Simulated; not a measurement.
The cluster BC4. Charge 0, multiplicity 2. Geometry r2SCAN-D4/def2-SVP; atoms count from 1.

```xyz
5

B    -0.076    0.030   -0.018
C     0.682    2.127    1.450
C     0.177    1.212    0.732
C    -0.395   -1.126   -0.783
C    -0.388   -2.243   -1.381
```

The charge 0 doublet is spin-contaminated (final ⟨S²⟩ up to 0.86, 0.75 for a pure state). Another isomer (doublet) lies 0.54 eV lower at PBE0-D4/def2-TZVP; other spin states weren't run for this one.

(1) Estimate the Mulliken populations from the PBE0/def2-TZVP orbitals of the program.

(2) Where does the spin sit?

(3) And the Mayer bond orders between bonded heavy atoms (over 0.3)?

## Answers

(1) 
```csv
atom,charge (e),spin (α − β)
B1,0.04,-0.18
C2,-0.09,0.36
C3,0.07,0.23
C4,0.07,0.23
C5,-0.09,0.36
```
Mulliken values and Mayer orders depend strongly on the basis.

(2) Summed by element: B -0.18, C 1.18, of 1 unpaired in all. Largest on single atoms: C5 0.36, C2 0.36, C4 0.23.

(3) B1–C3 1.45 (1.42 Å); B1–C4 1.45 (1.42 Å); C2–C3 2.10 (1.27 Å); C4–C5 2.10 (1.27 Å).
